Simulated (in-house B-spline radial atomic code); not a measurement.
Ac³⁺. Computed with a B-spline radial atomic code. Model: all-electron spherical atom, spin shells full or empty, radial basis limit, no spin-orbit coupling, Breit or QED, empty-state partial waves extrapolated as (l+1/2)^-4, RPA, G0W0 and static COHSEX of the highest shell as one setting changes (uncorrelated shells keep exact exchange).

Without the two-electron picture change, core correlation of heavy ions comes too large.

Given: element Ac; charge 3; filled core Xe; hamiltonian one-electron scalar X2C; mean-field start HSE06; highest l of empty states 9; nuclear rms radius 5.6697 fm; highest mean-field shell 6p.

Shell: 4f 7 7, 5d 5 5, 6s 1 1, 6p 3 3 (electrons up and down).

| lowest nl shells left uncorrelated | RPA correlation energy (hartree) | G0W0 level (eV) | G0W0 minus most complete (meV) | COHSEX level (eV) | linearised minus solved G0W0 (meV) |
| --- | --- | --- | --- | --- | --- |
| 0 | -7.712 | -47.273 | 0 | -49.755 | -14.8 |
| 1 | -7.4381 | -47.273 | 0.2 | -49.755 | -14.8 |
| 2 | -7.2161 | -47.273 | 0.3 | -49.755 | -14.8 |
| 3 | -6.5764 | -47.273 | 0.9 | -49.754 | -14.8 |
| 4 | -6.3736 | -47.273 | 0.6 | -49.755 | -14.8 |
| 5 | ? | ? | ? | ? | ? |
| 6 | ? | ? | ? | ? | ? |
| 7 | -4.4968 | -47.273 | 0.4 | -49.753 | -14.8 |
| 8 | -3.9347 | -47.295 | -21.8 | -49.803 | -15 |
| 9 | -2.9642 | -47.274 | -0.6 | -49.766 | -14.8 |
| 10 | -1.5706 | -47.194 | 79.2 | -49.615 | -14.3 |
| 11 | -1.4393 | -47.195 | 77.9 | -49.62 | -14.3 |
| 12 | -1.0361 | -47.189 | 84.8 | -49.616 | -14.4 |
| 13 | -0.30649 | -46.857 | 416.5 | -49.019 | -12.9 |
| 14 | -0.21323 | -47.094 | 179.4 | -49.231 | -13.2 |

Question: What follows for lowest nl shells left uncorrelated = 6?

Answer: RPA correlation energy -4.6831 hartree; G0W0 level -47.27 eV; G0W0 minus most complete 3.9 meV; COHSEX level -49.747 eV; linearised minus solved G0W0 -14.8 meV.

Question: What follows for lowest nl shells left uncorrelated = 5?

Answer: RPA correlation energy -5.7426 hartree; G0W0 level -47.276 eV; G0W0 minus most complete -2.6 meV; COHSEX level -49.762 eV; linearised minus solved G0W0 -14.8 meV.

Run times: 15 timed runs behind this took 2.6 to 11 s of wall time each (median 6.6 s), on one thread of Arm Neoverse N1. The hosts were shared with other jobs.
